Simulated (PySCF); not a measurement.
Intended: CaF, charge +1, singlet, at a GFN2-xTB geometry (such geometries of metal compounds can be far from the true shape), PySCF with SCAN/6-31G.

Here is a job for PySCF.
```python
from pyscf import gto, scf, dft

mol = gto.M(
    atom='''
Ca   -0.00000000   -0.00000000   -0.61305209
F     0.00000000    0.00000000    1.36233797
''',
    basis='6-31g',
    charge=1,
    verbose=4,
    spin=1,
)

mf = dft.RKS(mol)
mf.xc = 'scan'
mf.kernel()
```

What the program printed (banner, timings and long lists left out):

```
Traceback (most recent call last):
  File "input.py", line 3, in <module>
  File "site-packages/pyscf/gto/mole.py", line 119, in M
  File "site-packages/pyscf/gto/mole.py", line 2604, in build
  File "site-packages/pyscf/gto/mole.py", line 2392, in nelec
RuntimeError: Electron number 28 and spin 1 are not consistent
Note mol.spin = 2S = Nalpha - Nbeta, not 2S+1
```

Q: What went wrong, and how is it mended?

A: spin was given the multiplicity 2S+1, but PySCF reads 2S. The program stops before any SCF cycle: `RuntimeError: Electron number 28 and spin 1 are not consistent`. Mend: spin=0.
```diff
     charge=1,
-    spin=1,
 )
```
The mended run converges to -777.15731 Eh.
